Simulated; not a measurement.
**Tb(CN)3 in a box, plane waves**

DFT PBE, scalar-relativistic, plane waves, PAW, molecule in a box. The geometry was relaxed with Gaussian bases (PBE; Tb lcecp-1-SVP with ECP54, C def2-SVP, N def2-SVP).

```yaml
crystal:
  lattice:
    - [14.31, 0.0, 0.0]
    - [0.0, 15.13, 0.0]
    - [0.0, 0.0, 9.0]
  atoms:
    - { symbol: Tb, position: [0.43808386, 0.4999306, 0.5], spin: 6.0 }
    - { symbol: C, position: [0.60280783, 0.49993126, 0.5] }
    - { symbol: "N", position: [0.68531936, 0.49993192, 0.5] }
    - { symbol: C, position: [0.35572117, 0.63485393, 0.5] }
    - { symbol: "N", position: [0.31446541, 0.70243754, 0.5] }
    - { symbol: C, position: [0.35572327, 0.36500661, 0.5] }
    - { symbol: "N", position: [0.3144682, 0.29742234, 0.5] }
basis:
  ecutwfc: 420
  ecutrho_ratio: 4
kpoints:
  mp_grid: { grid: [1, 1, 1] }
hamiltonian:
  xc: pbe
scf:
  occupations: { method: gaussian, width: 0.01 }
output:
  forces: true
  eigenvalues: true
  populations: true
  hubbard: { sites: [{ species: Tb, l: f }] }
magnetization:
  spin_polarized: true
```

Command:
```sh
dft run input.yaml --threads 2 --pin off --max-ram 5120MiB --backend cpu --events-out ev --progress --plain --runs-dir out
```
It took 44 s on 2 threads of Arm Neoverse V1, with other jobs on the host, peak memory 1.4 GiB.

How does the SCF go?


```
SCF iter   1: F=—  HF=-11851.892129 eV  |F-HF|=—  |Δ(HF+E_count)|=         —  Δρ=1.89e-2 (↑1.51e-2 ↓1.89e-2)
Mixer restart at iter 1: flushing history
preconditioner: auto → Resta (q_TF=auto, 1.461 Å⁻¹)  ε∞=1.5  [insulator: Δε(μ)=1.656 eV  Ē_g=6.992 eV  σ=0.010 eV  W_gap=0.54  n_s
spin=Collinear: Resta preconditioning applied to the charge; magnetization (m = ρ↑ − ρ↓) channel mixes plain (no charge-response k
SCF iter   2: F=—  HF=-11846.191450 eV  |F-HF|=—  |Δ(HF+E_count)|=         —  Δρ=9.22e-3 (↑9.22e-3 ↓8.91e-3)
...
SCF iter  11: F=—  HF=-11844.697323 eV  |F-HF|=—  |Δ(HF+E_count)|=   5.97e-4  Δρ=4.86e-5 (↑4.22e-5 ↓4.86e-5)
SCF iter  12: F=—  HF=-11844.697306 eV  |F-HF|=—  |Δ(HF+E_count)|=   1.70e-5  Δρ=1.07e-5 (↑9.74e-6 ↓1.07e-5)
SCF iter  13: F=—  HF=-11844.697263 eV  |F-HF|=—  |Δ(HF+E_count)|=   4.34e-5  Δρ=3.58e-6 (↑2.98e-6 ↓3.58e-6)
SCF iter  14: F=—  HF=-11844.697263 eV  |F-HF|=—  |Δ(HF+E_count)|=   4.81e-8  Δρ=1.68e-6 (↑1.61e-6 ↓1.68e-6)
SCF iter  15: F=-11844.697263 eV  HF=-11844.697263 eV  |F-HF|=3.17e-8  |Δ(HF+E_count)|=   3.61e-8  Δρ=1.38e-6 (↑5.01e-7 ↓1.38e-6)
```

Which levels lie next to the highest filled one (eV, counted from it)?

Filled: -1.15, -1.12, -1.05, -1.05, -1.04, -0.75, -0.73, -0.72, -0.70, 0.00. Empty: 0.39, 0.39, 0.43, 0.80, 0.92, 0.92, 2.96, 3.20.

How is the f shell of Tb1 filled?

Natural occupations, full = 1; up: 0.99, 0.99, 0.99, 0.99, 0.99, 0.99, 1.00; down: 0.01, 0.01, 0.04, 0.04, 0.04, 0.06, 1.00; in all 8.16 e.

What forces are left at this geometry, relaxed with Gaussian bases (eV/Å)?


```
Tb  -0.03  0.00  0.00
C    0.67  0.00  0.00
N   -0.91  0.00  0.00
C   -0.32  0.56  0.00
N    0.45 -0.78  0.00
C   -0.32 -0.56  0.00
N    0.45  0.78  0.00
```

The open shells may stand above their lowest state.

A frequency check found unstable modes (1, the lowest at -32 cm⁻¹), so the relaxed geometry is a saddle point, or these are noise. An lcecp potential fixes the number of 4f electrons, so in runs with it no electron can move into or out of that shell.
